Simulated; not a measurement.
```yaml
crystal:
  periodic: [false, false, false]
  atoms:
    - {symbol: C, position_ang: [-4.950901, 1.650212, 0.906667]}
    - {symbol: C, position_ang: [-3.713246, 1.003309, 0.283473]}
    - {symbol: C, position_ang: [-3.403147, -0.387279, 0.850002]}
    - {symbol: C, position_ang: [-2.189998, -1.083690, 0.218000]}
    - {symbol: C, position_ang: [-0.842875, -0.398686, 0.471698]}
    - {symbol: C, position_ang: [0.355920, -1.143625, -0.122699]}
    - {symbol: C, position_ang: [1.695430, -0.441917, 0.108380]}
    - {symbol: C, position_ang: [2.882824, -1.168808, -0.526381]}
    - {symbol: C, position_ang: [4.240702, -0.490362, -0.296041]}
    - {symbol: C, position_ang: [4.308440, 0.990906, -0.695724]}
    - {symbol: Se, position_ang: [3.675262, 1.384691, -2.529101]}
    - {symbol: H, position_ang: [-4.830263, 1.775474, 2.003887]}
    - {symbol: H, position_ang: [-5.857899, 1.028163, 0.747578]}
    - {symbol: H, position_ang: [-5.154313, 2.653149, 0.478159]}
    - {symbol: H, position_ang: [-2.835825, 1.669394, 0.428178]}
    - {symbol: H, position_ang: [-3.845740, 0.923260, -0.819056]}
    - {symbol: H, position_ang: [-3.245744, -0.303300, 1.950653]}
    - {symbol: H, position_ang: [-4.303983, -1.030917, 0.725119]}
    - {symbol: H, position_ang: [-2.351618, -1.175266, -0.880774]}
    - {symbol: H, position_ang: [-2.137018, -2.128915, 0.597561]}
    - {symbol: H, position_ang: [-0.696703, -0.277894, 1.570712]}
    - {symbol: H, position_ang: [-0.854685, 0.633740, 0.057486]}
    - {symbol: H, position_ang: [0.387448, -2.180305, 0.289304]}
    - {symbol: H, position_ang: [0.202867, -1.260515, -1.220347]}
    - {symbol: H, position_ang: [1.650511, 0.572692, -0.352130]}
    - {symbol: H, position_ang: [1.860502, -0.300520, 1.203181]}
    - {symbol: H, position_ang: [2.715316, -1.189463, -1.627009]}
    - {symbol: H, position_ang: [2.921030, -2.224499, -0.165408]}
    - {symbol: H, position_ang: [4.526392, -0.591445, 0.782178]}
    - {symbol: H, position_ang: [5.009923, -1.045681, -0.877887]}
    - {symbol: H, position_ang: [3.723759, 1.607649, 0.020790]}
    - {symbol: H, position_ang: [5.367835, 1.335046, -0.653651]}
    - {symbol: H, position_ang: [5.689797, 1.595395, -2.926754]}
basis:
  gaussian: {orbitals: def2-TZVP, initial_orbitals: start.molden}
total_charge: -1
magnetization: {spin_polarized: true, initial_magnetization: 1}
hamiltonian: {xc: pbe0, dispersion: d4}
scf: {omitted_lower_state_checks: [starts]}
output: {orbitals: {seedname: orbitals}}
```

The file start.molden holds the orbitals of an earlier run on this structure, at another level or in another basis.

```sh
$ dft run in.yaml --threads 4 --pin off --events-out ev --progress --plain --max-ram 6963MiB
```

Does this run fit into the memory that it is given?

No. It has 490 basis functions, and the program plans for 8 GiB where 7 GiB are given.

The PBE0-D4/def2-TZVP single point behind this (33 atoms in its input) lasted 11 s of wall time on 4 threads of Arm Neoverse V1. The host was shared with other jobs. The program was a development build.
